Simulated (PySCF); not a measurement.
# Excitation energy of Ra by level of theory

Ra [Rn] 7s2 (1S) → Ra [Rn] 6d2 (3F), as a difference of total energies. Calculation: PySCF 2.14, in aug-cc-pVDZ-X2C (9s8p6d1f, 70 functions); the spin-free X2C one-electron Hamiltonian (Gaussian nucleus). Correlated levels: valence: [Rn] frozen. The calculations carry no spin-orbit coupling.

```csv
method,excitation energy (eV)
UHF,3.403
LDA,3.439
PBE,3.152
PBE0,3.213
r2SCAN,2.878
PBEsol,3.178
r2SCAN0,3.073
MN15,4.258
MP2 (valence),3.747
SCS-MP2 (valence),3.835
```

Problem. How much does correlation contribute at MP2 (valence)?

Solution. 3.747 − (3.403) = 0.344 eV, measured against UHF.

A first-order spin-orbit estimate (lowest level to lowest level, LS coupling) adds -0.126 eV.
